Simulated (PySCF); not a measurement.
Ga(H)(Me)2(OH2) (C2H9GaO), SMILES O.[GaH]([CH3])[CH3] (of its parts, which are bonded in the computed structure), neutral, multiplicity 1.

Geometry optimised at B3LYP-D3(BJ)/def2-SVP. The structure was generated by enumeration; whether it is a known compound was not checked.

Computed with r2SCAN/def2-TZVP run with PySCF.

Gas-phase values at a fixed geometry.

Computed frontier levels, gap, dipole moment and polarisability:
| Property | Value |
|---|---|
| highest occupied level | -6.11 eV |
| lowest empty level | -0.50 eV |
| orbital gap | 5.61 eV |
| dipole moment | 0.705 e·Å |
| quadrupole, principal values (traceless, Buckingham form, about the centre of nuclear charge) | -8.58, -4.55, 13.13 D·Å |
| mean static polarisability | 63.9 bohr³ (9.46 Å³) |
| polarisability, principal values | 56.3, 64.1, 71.2 bohr³ |
